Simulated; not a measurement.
Pu LXXVIII, 17 electrons, occupied as [Ne] 3s2 3p5 (the NIST ground configuration). Method: scalar-relativistic Kohn-Sham, SCAN, spin-unpolarised, spherical densities, finite nucleus; meta-GGA in the generalised Kohn-Sham scheme; Fermi nuclear charge, rms radius 5.8948 fm; computed with a radial shooting solver on a logarithmic mesh with Libxc functionals.

Radial electron density D(r) = 4 pi r^2 rho(r):

r (bohr),D(r) (e/bohr)
0.001351,35.70
0.001703,46.82
0.002148,60.29
0.002709,75.91
0.003417,92.92
0.004309,109.8
0.005434,124.4
0.006853,133.8
0.008642,135.8
0.0109,130.4
0.01374,121.4
0.01733,116.6
0.02186,124.4
0.02757,145.3
0.03477,165.7
0.04384,163.0
0.05529,127.8
0.06973,82.43
0.08794,61.90
0.1109,67.39
0.1399,63.83
0.1764,37.40
0.2224,11.87
0.2805,1.812
0.3538,0.1140
0.4461,0.002409

D(r) has 3 maxima, at r = 0.00817, 0.0386, 0.121 bohr, and minima at 0.0172, 0.0901 bohr, inside which lie 1.87, 10.41 electrons.

Run time: the calculation behind this needed 0.07 s on one thread (processor not recorded).
